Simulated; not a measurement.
Q: The mean radii <r> (bohr) of the occupied orbitals of an atom or ion are listed with their occupations. All-electron calculation, Dirac Kohn-Sham, PBE, spin-unpolarised, spherical densities, point nucleus. Program: a radial shooting solver on a logarithmic mesh with Libxc functionals.

| orbital | occ. | <r> |
|---|---|---|
| 1s1/2 | 2 | 0.01257 |
| 2s1/2 | 2 | 0.05193 |
| 2p1/2 | 2 | 0.04175 |
| 2p3/2 | 4 | 0.05270 |
| 3s1/2 | 2 | 0.1356 |
| 3p1/2 | 2 | 0.1270 |
| 3p3/2 | 4 | 0.1467 |
| 3d3/2 | 4 | 0.1261 |
| 3d5/2 | 6 | 0.1317 |
| 4s1/2 | 2 | 0.2933 |
| 4p1/2 | 2 | 0.2909 |
| 4p3/2 | 4 | 0.3288 |
| 4d3/2 | 4 | 0.3234 |
| 4d5/2 | 6 | 0.3344 |
| 4f5/2 | 6 | 0.3190 |
| 4f7/2 | 8 | 0.3243 |
| 5s1/2 | 2 | 0.6014 |
| 5p1/2 | 2 | 0.6219 |
| 5p3/2 | 4 | 0.7020 |
| 5d3/2 | 4 | 0.7731 |
| 5d5/2 | 6 | 0.8007 |
| 6s1/2 | 2 | 1.309 |
| 6p1/2 | 2 | 1.445 |
| 6p3/2 | 3 | 1.669 |
| 5f5/2 | 6 | 1.134 |
| 5f7/2 | 2 | 1.163 |
| 7s1/2 | 1 | 2.987 |

Name the element and its charge. Open shells, if any, fill j = l - 1/2 first.

A: Z = 97, berkelium, charge +3: Bk3+ in [Hg] 5f8 6p5 7s1. The 1s radius gives Z: for a bare nucleus <r> = (2 gamma + 1)/(2Z) with gamma = sqrt(1 - (Z/c)^2), 0.01244 bohr for Z = 97, and screening makes it slightly larger (0.01257 here). The occupations add up to 94, and the charge is Z minus that.

The calculation behind this took 0.24 s on one thread (processor not recorded).
